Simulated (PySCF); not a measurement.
Two species compared at the same levels of theory.

First species: C4H8BrGa.
Bonds: Br1–Ga2, Ga2–C3, C3–C4, C4–C5, C5–C6, Ga2–C6. Hydrogens: H7, H8 on C3; H9, H10 on C4; H11, H12 on C5; H13, H14 on C6.

Second species: m-diethylbenzene, C₁₀H₁₄.
Numbering: `[CH3:1][CH2:2][c:3]1[cH:4][cH:5][cH:6][c:7]([CH2:8][CH3:9])[cH:10]1` (hydrogens: H11, H12, H13 on C1; H14, H15 on C2; H16 on C4; H17 on C5; H18 on C6; H19, H20 on C8; H21, H22, H23 on C9; H24 on C10)

Structure used (PBE0-D3(BJ)/def2-SVP), in Å, numbered top down from 1:
```xyz
24
C10H14 angstrom
C     -3.4061   -0.5089   -0.7024
C     -2.5139   -0.7549    0.5116
C     -1.2427    0.0512    0.4678
C     -1.1835    1.3349    1.0214
C     -0.0197    2.0941    0.9255
C      1.1004    1.5803    0.2760
C      1.0717    0.2997   -0.2866
C      2.2945   -0.2884   -0.9395
C      3.1481   -1.0975    0.0337
C     -0.1070   -0.4454   -0.1793
H     -2.8812   -0.7649   -1.6356
H     -4.3260   -1.1118   -0.6524
H     -3.6965    0.5509   -0.7697
H     -2.2649   -1.8268    0.5742
H     -3.0693   -0.5113    1.4319
H     -2.0606    1.7418    1.5328
H      0.0152    3.0957    1.3617
H      2.0123    2.1798    0.2029
H      1.9872   -0.9306   -1.7811
H      2.9009    0.5228   -1.3740
H      4.0329   -1.5214   -0.4661
H      2.5713   -1.9289    0.4674
H      3.4960   -0.4695    0.8682
H     -0.1423   -1.4491   -0.6167
```

Levels: PBE0/def2-SVPD for HOMO energy, LUMO energy, HOMO–LUMO gap and static isotropic polarisability; TDDFT PBE0/def2-SVPD for lowest singlet excitation; TDA PBE0/def2-SVPD for lowest triplet excitation (Tamm–Dancoff); ΔSCF PBE0/def2-SVPD for vertical ionisation energy. Geometries: PBE0-D3(BJ)/def2-SVP. All species are isolated and taken at one optimised geometry, non-relativistic unless stated. Electronic properties by PySCF.

The conformers computed, where there is a choice (atom-mapped SMILES and torsion angles):
- `[CH3:1][CH2:2][c:3]1[cH:4][cH:5][cH:6][c:7]([CH2:8][CH3:9])[cH:10]1`: C1–C2–C3–C4 90°, C6–C7–C8–C9 91°

The conformers of `[Br][Ga]1[CH2]CC[CH2]1` aren't listed.

Q: Which has the higher S1 energy?

A: The second: 5.29 eV against 4.58 eV, a difference of 0.71 eV.

Q: Which has the higher static isotropic polarisability?

A: The second: 119.3 au against 96.9 au, a difference of 22.4 au.

Q: Which has the higher LUMO energy?

A: The second: -0.15 eV against -1.06 eV, a difference of 0.91 eV.

Q: Which of the two has the higher vertical ionisation energy, and by how much?

A: The first: 8.86 eV against 8.49 eV, a difference of 0.37 eV.

Q: Which has the higher HOMO–LUMO gap?

A: The second: 6.67 eV against 6.02 eV, a difference of 0.65 eV.

Q: Which of the two has the higher T1 energy, and by how much?

A: The first: 4.30 eV against 3.99 eV, a difference of 0.31 eV.

Q: Which has the higher HOMO energy?

A: The second: -6.82 eV against -7.08 eV, a difference of 0.26 eV.

On the first: No computed singlet falls in the visible range (750 to 380 nm, 1.65 to 3.26 eV); S1 lies 1.32 eV above its blue end. The principal polarisabilities are 74.3, 90.1 and 126.3 au; their mean is the isotropic value. The calculation is non-relativistic and has no spin–orbit coupling, an omission that weighs most on bromine and gallium.

On the second: S1 lies 1.38 eV below the HOMO–LUMO gap; its leading configuration is HOMO→LUMO, weight 0.57, beside HOMO−1→LUMO+1, weight 0.41. No computed singlet falls in the visible range (750 to 380 nm, 1.65 to 3.26 eV); S1 lies 2.03 eV above its blue end.

Timing: of two timed runs behind this (TDDFT PBE0/def2-SVPD; inputs of 14 to 24 atoms), the shorter took 73 s of wall time and the longer 5.4 min, on one thread (processor not recorded).
